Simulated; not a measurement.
The numbers below are computed, except where a source is named.
Species: the strontium ion Sr4+. Configuration: [Ar] 3d10 4s2 4p4 (the NIST ground configuration). Code: a radial shooting solver on a logarithmic mesh with Libxc functionals. Model: scalar-relativistic Kohn-Sham, PBE, spin-unpolarised, spherical densities, finite nucleus; Fermi nuclear charge, rms radius 4.224 fm.

Normalised radial functions P(r) = r R(r), r in bohr:

```
   r/bohr * 2s, o 2p (the largest magnitude, 2.51, reaches the edge; | marks zero, & curves that meet)
 0.001952                             o  *
 0.002521                             o   *
 0.003283                             o    *
  0.00424                             o     *
 0.005477                             |o      *
 0.007132                             |o       *
 0.009213                             |o         *
    0.012                             | o         *
   0.0155                             |  o         *
  0.02018                             |    o        *
  0.02607                             |      o     *
  0.03394                             |         &
  0.04384                             |    *        o
  0.05664                          *  |                  o
  0.07375                 *           |                      o
  0.09526         *                   |                         o
    0.124   *                         |                          o
   0.1602  *                          |                       o
   0.2086       *                     |                  o
   0.2695               *             |           o
   0.3509                      *      |     o
   0.4533                           * | o
   0.5856                            *o
   0.7625                             &
    0.985                             &
    1.283                             &
    1.657                             &
    2.157                             &
    2.787                             &
    3.629                             &
    4.687                             &
```

2s: eigenvalue -2206.4 eV, 1 radial node at r = 0.0522 bohr, <r> = 0.172 bohr, 90 % of the charge inside 0.267 bohr. 2p: eigenvalue -1966.0 eV, 0 radial nodes, <r> = 0.150 bohr, 90 % of the charge inside 0.245 bohr.

Run time: the run behind this took 0.1 s of wall time on one thread of Intel Xeon Platinum 8488C. The host was shared with other jobs, which can slow a run.
